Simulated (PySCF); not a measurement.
Cartesian coordinates (Å):
```xyz
19

Zn    -0.0057     0.3038     0.0809
N      0.0294     0.7487    -1.6764
C      0.9541     0.1673    -2.6187
C     -0.7886     1.7936    -2.2422
H      0.4325    -0.2888    -3.5006
H      1.6755     0.9165    -3.0404
H      1.5596    -0.6369    -2.1509
H     -0.1853     2.6526    -2.6391
H     -1.4098     1.4293    -3.1022
H     -1.4912     2.2113    -1.4909
N     -0.0400    -0.1855     1.8264
C     -0.9347    -1.1904     2.3462
C      0.7458     0.4682     2.8445
H     -0.3891    -2.0059     2.8897
H     -1.6782    -0.7760     3.0776
H     -1.5158    -1.6766     1.5348
H      0.1163     0.9944     3.6101
H      1.3875    -0.2532     3.4155
H      1.4263     1.2285     2.4069
```
Charge 0, spin multiplicity 1.

Q: Estimate the charge on the central atom (meta-Löwdin), HOMO–LUMO gap and total energy that TPSSh-D3(BJ)/def2-TZVP // PBE-D3(BJ)/def2-SVP in PySCF returns for this input.

A: 
```yaml
charge on the central atom (meta-Löwdin): 1.12 e
HOMO–LUMO gap: 4.47 eV
total_energy: -2048.6537 Ha
```
